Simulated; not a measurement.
Values are calculated unless marked as measured or tabulated.
Question: U4+, configuration [Xe] 4f14 5d10 5f2 6s1.75 6p6 6f0.25 (fractional occupations, a model configuration). Code: a radial shooting solver on a logarithmic mesh with Libxc functionals. Model: Dirac Kohn-Sham, LDA (Slater exchange, Perdew-Wang correlation), spin-unpolarised, spherical densities, finite nucleus; open shells fill j = l - 1/2 first; Fermi nuclear charge, rms radius 5.8571 fm. Some entries of the table are withheld. Estimate them.

orbital,occ.,eigenvalue (hartree),<r> (bohr)
1s1/2,2,-4248.266,(1)
2s1/2,2,-794.7726,0.05659
2p1/2,2,-767.4920,0.04578
2p3/2,4,-627.0116,0.05600
3s1/2,2,-201.7421,0.1473
3p1/2,2,(2),0.1383
3p3/2,4,(3),0.1567
3d3/2,4,-136.3453,0.1351
3d5/2,6,-129.7719,0.1405
4s1/2,2,-52.47761,0.3203
4p1/2,2,-46.75072,0.3184
4p3/2,4,-38.30394,0.3551
4d3/2,4,(4),(5)
4d5/2,6,(6),(7)
4f5/2,6,-15.37282,(8)
4f7/2,8,-14.96768,(9)
5s1/2,2,-12.82397,0.6674
5p1/2,2,-10.58797,0.6938
5p3/2,4,-8.57291,0.7729
5d3/2,4,-5.27431,0.8646
5d5/2,6,-4.97384,0.8923
6s1/2,1.75,-3.14912,1.441
6p1/2,2,-2.47232,1.584
6p3/2,4,-2.10054,1.776
5f5/2,2,-1.54438,1.306
5f7/2,0,-1.50791,1.331
6f5/2,0.25,-0.60077,4.038
6f7/2,0,-0.59653,4.075

Answer: 
(1) 1s1/2 <r> (bohr): 0.01367
(2) 3p1/2 eigenvalue (hartree): -189.1120
(3) 3p3/2 eigenvalue (hartree): -156.7524
(4) 4d3/2 eigenvalue (hartree): -29.07112
(5) 4d3/2 <r> (bohr): 0.3518
(6) 4d5/2 eigenvalue (hartree): -27.51645
(7) 4d5/2 <r> (bohr): 0.3628
(8) 4f5/2 <r> (bohr): 0.3520
(9) 4f7/2 <r> (bohr): 0.3575

The run behind this took 0.19 s of wall time on one thread (processor not recorded).
